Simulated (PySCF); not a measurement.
Dipole moment of molecules with a metal or metalloid centre, at PBE and at B3LYP.

Values in D, from PySCF. Where two bases are given, the first is that of PBE. B3LYP is a level with its own limits.

```tsv
system	basis	PBE	B3LYP	PBE − B3LYP
Si(GeH3)(Me)3 singlet	def2-SVP	1.59	1.60	-0.01
B(OAc)(OH)2 singlet	def2-TZVP	1.24	1.33	-0.09
Ge(CF3)(H)3 singlet	def2-TZVP	1.86	2.12	-0.26
B(F)(SeH)2 singlet	def2-TZVP	0.79	0.84	-0.04
N[SiH2]O[SiH2]OB(O)O singlet	def2-TZVP	2.09	2.02	0.08
Ge(H)2(Cl)(Br) singlet	def2-TZVP	1.78	1.88	-0.10
B(F)(GeH3)(H) singlet	def2-TZVP	0.44	0.53	-0.09
Si(F)(Br)2(Me) singlet	def2-TZVP	2.09	2.13	-0.05
In(H)(Me)(NMe2) singlet	def2-TZVP	0.98	1.04	-0.07
In(H)2(NHtBu) singlet	def2-SVP	1.56	1.43	0.14
Si(Cl)(Br)(Et)2 singlet	def2-SVP	2.18	2.21	-0.03
C[O][Al]([CH3])[CH3] singlet	def2-TZVP	0.54	0.59	-0.04
N#C[SiH2][SiH2]C#N singlet	def2-TZVP	0.00	0.00	0.00
F[SiH2]C(F)(F)F singlet	def2-TZVP	1.76	1.99	-0.23
B[SiH2]CC(C)C singlet	def2-SVP	1.89	1.64	0.25
N[SiH2][GeH3] singlet	def2-TZVP	1.62	1.63	-0.01
C/C=C\[Si](Cl)(Cl)Cl singlet	def2-TZVP	2.38	2.42	-0.04
B[SiH2]B singlet	def2-TZVP	0.13	0.17	-0.04
Cl/C=C\[Si](Cl)(Cl)Cl singlet	def2-TZVP	2.33	2.41	-0.08
OB(O)c1ccccc1O singlet	def2-SVP	1.65	1.51	0.14
[GeH3][CH2][SeH] singlet	def2-TZVP	1.00	1.04	-0.03
```

Q: What do these rows say about the size and sign of the difference from B3LYP?

A: The mean difference from B3LYP is -0.03 D (median -0.04) and the mean absolute one 0.09 D (median 0.07); PBE lies above in 4 and below in 17 of 21 cases. It is closest for N#C[SiH2][SiH2]C#N singlet (0.00), N[SiH2][GeH3] singlet (-0.01), Si(GeH3)(Me)3 singlet (-0.01) and furthest off for Ge(CF3)(H)3 singlet (-0.26), B[SiH2]CC(C)C singlet (0.25), F[SiH2]C(F)(F)F singlet (-0.23).
